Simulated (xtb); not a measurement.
xtb input (GFN2-xTB):

```bash
xtb mol.xyz --gfn 2 --sp --chrg -1 --uhf 0
```
mol.xyz:
```
3

B     -0.00000000    -0.00000000    -1.31080356
N      0.00000000     0.00000000     0.00000000
B      0.00000000     0.00000000     1.31080356
```

Output:

```
           -------------------------------------------------
          |                Calculation Setup                |
           -------------------------------------------------

           -------------------------------------------------
          |                 G F N 2 - x T B                 |
           -------------------------------------------------

        Reference                      10.1021/acs.jctc.8b01176
      * Hamiltonian:
        H0-scaling (s, p, d)           1.850000    2.230000    2.230000
        zeta-weighting                 0.500000
      * Dispersion:
        s8                             2.700000
        a1                             0.520000
        a2                             5.000000
        s9                             5.000000
      * Repulsion:
        kExp                           1.500000    1.000000
        rExp                           1.000000
      * Coulomb:
        alpha                          2.000000
        third order                    shell-resolved
        anisotropic                    true
        a3                             3.000000
        a5                             4.000000
        cn-shift                       1.200000
        cn-exp                         4.000000
        max-rad                        5.000000

          ...................................................
          :                      SETUP                      :
          :.................................................:
          :  # basis functions                  12          :
          :  # atomic orbitals                  12          :
          :  # shells                            6          :
          :  # electrons                        12          :
          :  max. iterations                   250          :
          :  Hamiltonian                  GFN2-xTB          :
          :  restarted?                      false          :
          :  GBSA solvation                  false          :
          :  PC potential                    false          :
          :  electronic temp.          300.0000000     K    :
          :  accuracy                    1.0000000          :
          :  -> integral cutoff          0.2500000E+02      :
          :  -> integral neglect         0.1000000E-07      :
          :  -> SCF convergence          0.1000000E-05 Eh   :
          :  -> wf. convergence          0.1000000E-03 e    :
          :  Broyden damping             0.4000000          :
          :  net charge                         -1          :
          :  unpaired electrons                  0          :
          ...................................................

 iter      E             dE          RMSdq      gap      omega  full diag
   1     -5.4093146 -0.540931E+01  0.190E+01    1.89       0.0  T
   2     -5.4139627 -0.464811E-02  0.116E+01    1.88       1.0  T
   3     -5.4135921  0.370530E-03  0.686E-01    2.08       1.0  T
   4     -5.4142356 -0.643463E-03  0.117E-01    2.07       1.0  T
   5     -5.4142026  0.330112E-04  0.158E-01    2.07       1.0  T
   6     -5.4142531 -0.505364E-04  0.536E-03    2.07      10.8  T
   7     -5.4142531  0.361618E-07  0.586E-03    2.07       9.9  T
   8     -5.4142532 -0.768347E-07  0.628E-05    2.07     919.0  T
   9     -5.4142532 -0.818634E-11  0.236E-06    2.07   24488.8  T

   *** convergence criteria satisfied after 9 iterations ***

         #    Occupation            Energy/Eh            Energy/eV
      -------------------------------------------------------------
         1        2.0000           -0.2027358              -5.5167
         2        2.0000           -0.0915367              -2.4908
         3        2.0000           -0.0520748              -1.4170
         4        2.0000           -0.0520748              -1.4170
         5        2.0000            0.0558219               1.5190
         6        2.0000            0.0710234               1.9326 (HOMO)
         7                          0.1470690               4.0020 (LUMO)
         8                          0.1470690               4.0020
         9                          0.2730016               7.4288
        10                          0.2730016               7.4288
        11                          0.7411481              20.1677
        12                          1.2694796              34.5443
      -------------------------------------------------------------
                  HL-Gap            0.0760456 Eh            2.0693 eV
             Fermi-level            0.1090462 Eh            2.9673 eV

 SCC (total)                   0 d,  0 h,  0 min,  0.001 sec
 SCC setup                      ...        0 min,  0.000 sec (  5.464%)
 Dispersion                     ...        0 min,  0.000 sec (  1.523%)
 classical contributions        ...        0 min,  0.000 sec (  0.945%)
 integral evaluation            ...        0 min,  0.000 sec ( 14.175%)
 iterations                     ...        0 min,  0.001 sec ( 53.851%)
 molecular gradient             ...        0 min,  0.000 sec ( 18.201%)
 printout                       ...        0 min,  0.000 sec (  5.309%)

         :::::::::::::::::::::::::::::::::::::::::::::::::::::
         ::                     SUMMARY                     ::
         :::::::::::::::::::::::::::::::::::::::::::::::::::::
         :: total energy              -5.333116780048 Eh    ::
         :: gradient norm              0.035176932537 Eh/a0 ::
         :: HOMO-LUMO gap              2.069307321673 eV    ::
         ::.................................................::
         :: SCC energy                -5.414253179404 Eh    ::
         :: -> isotropic ES            0.238842174636 Eh    ::
         :: -> anisotropic ES         -0.002473887219 Eh    ::
         :: -> anisotropic XC         -0.005006171340 Eh    ::
         :: -> dispersion             -0.001647881758 Eh    ::
         :: repulsion energy           0.081136399356 Eh    ::
         :: add. restraining           0.000000000000 Eh    ::
         :: total charge              -1.000000000000 e     ::
         :::::::::::::::::::::::::::::::::::::::::::::::::::::

           -------------------------------------------------
          |                Property Printout                |
           -------------------------------------------------

    * Orbital Energies and Occupations

         #    Occupation            Energy/Eh            Energy/eV
      -------------------------------------------------------------
         1        2.0000           -0.2027358              -5.5167
         2        2.0000           -0.0915367              -2.4908
         3        2.0000           -0.0520748              -1.4170
         4        2.0000           -0.0520748              -1.4170
         5        2.0000            0.0558219               1.5190
         6        2.0000            0.0710234               1.9326 (HOMO)
         7                          0.1470690               4.0020 (LUMO)
         8                          0.1470690               4.0020
         9                          0.2730016               7.4288
        10                          0.2730016               7.4288
        11                          0.7411481              20.1677
        12                          1.2694796              34.5443
      -------------------------------------------------------------
                  HL-Gap            0.0760456 Eh            2.0693 eV
             Fermi-level            0.1090462 Eh            2.9673 eV

     #   Z          covCN         q      C6AA      α(0)
     1   5 B        0.842    -0.193    79.285    18.733
     2   7 N        1.682    -0.614    38.027     9.110
     3   5 B        0.842    -0.193    79.285    18.733

 Mol. C6AA /au·bohr⁶  :        562.235346
Note: The following floating-point exceptions are signalling: IEEE_DENORMAL
normal termination of xtb
 Mol. C8AA /au·bohr⁸  :      19615.083212
 Mol. α(0) /au        :         46.576647

Wiberg/Mayer (AO) data.
largest (>0.10) Wiberg bond orders for each atom

 ---------------------------------------------------------------------------
     #   Z sym  total        # sym  WBO       # sym  WBO       # sym  WBO
 ---------------------------------------------------------------------------
     1   5 B    1.841 --     2 N    1.657     3 B    0.184
     2   7 N    3.314 --     1 B    1.657     3 B    1.657
     3   5 B    1.841 --     2 N    1.657     1 B    0.184
 ---------------------------------------------------------------------------

Topologies differ in total number of bonds
Writing topology from bond orders to xtbtopo.mol

molecular dipole:
                 x           y           z       tot (Debye)
 q only:        0.000       0.000       0.000
   full:       -0.000       0.000       0.000       0.000
molecular quadrupole (traceless):
                xx          xy          yy          xz          yz          zz
 q only:        1.184       0.000       1.184       0.000       0.000      -2.367
  q+dip:        4.967       0.000       4.967      -0.000       0.000      -9.934
   full:        6.806      -0.000       6.806      -0.000       0.000     -13.613

           -------------------------------------------------
          | TOTAL ENERGY               -5.333116780048 Eh   |
          | GRADIENT NORM               0.035176932537 Eh/α |
          | HOMO-LUMO GAP               2.069307321673 eV   |
           -------------------------------------------------

------------------------------------------------------------------------
------------------------------------------------------------------------
 total:
 SCF:
```

This state (charge -1, singlet) is run at the relaxed geometry of the species with charge 0 and multiplicity 2.
